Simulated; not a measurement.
Reaction (ligand exchange at the Si–C bond): `C[SiH](O)CF` + CH₃OH → `CO[SiH](C)O` + `CF`

Gas-phase electronic energies from the program, PBE0-D4/def2-TZVP geometries. CCSD(T)/CBS adds triple-zeta CCSD(T) − MP2 to the extrapolated MP2 energy (def2 sets, frozen cores). This one scheme is used for every species. DFT in def2-TZVPP. B3LYP here is the variant with VWN-RPA as its local correlation; programs differ in this. One conformer a species, not always the lowest.

```tsv
level	ΔE (kJ/mol)	difference from CCSD(T)/CBS
r2SCAN-D4	-129.3	0.7
B3LYP-D4	-130.4	-0.4
ωB97M-V	-127.8	2.2
B2PLYP	-132.8	-2.8
PBE	-116.9	13.1
r2SCAN	-129.1	0.9
B3LYP	-129.4	0.6
HF/def2-TZVPP	-144.4	-14.4
MP2/def2-TZVPP	-135.2	-5.2
SCS-MP2/def2-TZVPP	-135.8	-5.8
CCSD(T)/def2-TZVPP	-131.4	-1.4
MP2/def2-QZVPP	-134.9	-4.9
SCS-MP2/def2-QZVPP	-135.4	-5.4
HF/CBS(def2)	-145.9	-15.9
MP2/CBS(def2)	-133.8	-3.8
CCSD/CBS(def2)	-131.4	-1.4
CCSD(T)/CBS	-130.0	0
```

Largest T1 diagnostic among the species: 0.011.

From PBE to PBE0 (25 % exact exchange), in def2-TZVPP and without D4, ΔE moves by −5.5 kJ/mol. In def2-TZVPP, CCSD(T) changes the Hartree–Fock value by +13.0 kJ/mol (the triples alone add +1.3 kJ/mol) and MP2 changes it by +9.2 kJ/mol.

CCSD(T)/CBS has its own doubt, a few kJ/mol and more with outer-core shells, so smaller differences from it don't rank the levels.

Wall times of runs on species here (5 to 13 atoms): PBE0-D4/def2-TZVPP single point (4 runs), 0.55 to 13 s each on 2 to 4 threads, plus one NVIDIA H100 GPU for one of the runs; CCSD(T)/def2-QZVPP single point (2 runs), 16 to 87 s each on 2 threads. They ran on AMD EPYC 7R13 or Intel Xeon Platinum 8259CL (where recorded). Some hosts and some GPUs were shared, so the times are rough. The program was a development build.
